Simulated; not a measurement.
**Energy profile**

The step: CH₄ClMgN ([CH3][NH][Mg][Cl]) + H₂ → CH₅N ([CH3][NH2]) + MgHCl ([MgH][Cl]) (still joined by a long Mg–N bond); bonds formed: Mg1–H6, N2–H5; bonds broken: H5–H6; bonds weakened to dative contacts: Mg1–N2 (atoms numbered as in the saddle structure below).

```xyz
10
angstrom
Mg -1.5422 0.6673 -0.2084
N 0.4262 0.4310 -0.2153
C 1.0595 -0.8769 -0.1749
Cl -3.5351 0.8068 -1.1061
H -0.1949 0.7446 1.0869
H -0.9553 0.8544 1.6440
H 1.0714 1.1214 -0.5794
H 0.4475 -1.5649 0.4227
H 2.0488 -0.8483 0.2947
H 1.1741 -1.3353 -1.1643
```

Electronic energies by CCSD(T) at an estimated basis limit (MP2 extrapolated from triple and quadruple zeta, plus CCSD(T) − MP2 in triple zeta), on PBE0-D4/def2-TZVP structures; CH$_{6}$ClMgN, closed shell; no counterpoise correction. Computed with an electronic-structure code (basis: def2-TZVPP and def2-QZVPP); correlated methods freeze the cores. The outer core shell of Li, Na, Mg and K is correlated. The def2 sets are not built for correlating such inner shells, so the correlated values are less sure here. Extrapolation: Hartree–Fock as exp(−7.88 √X), correlation as X^−2.97.

Problem. Give the profile in kcal/mol, counted from the separated reactants. (To be estimated.)

Solution. Computed:
```tsv
point	kcal/mol
separated: CH$_{4}$ClMgN (linked as [CH3][NH][Mg][Cl]; Mg1, N2, C3, Cl4, H7, H8, H9, H10; singlet) + H$_{2}$ (H5, H6; singlet)	0.00
start structure	-3.56
saddle	9.48
end structure	-20.02
separated: MgHCl (linked as [MgH][Cl]; Mg1, Cl4, H6; singlet) + CH$_{5}$N (linked as [CH3][NH2]; N2, C3, H5, H7, H8, H9, H10; singlet)	7.20
```

T1 diagnostic: at most 0.010.

For scale, one of the runs: CCSD(T)/def2-TZVPP, 220 basis functions, launched by `dft run in.yaml --threads 4 --pin off --events-out ev --progress --plain --max-ram 9574MiB`. Time: 100 s of wall clock on 4 CPU threads of an Arm Neoverse V1; the host was shared. Peak host memory: 3.6 GiB.
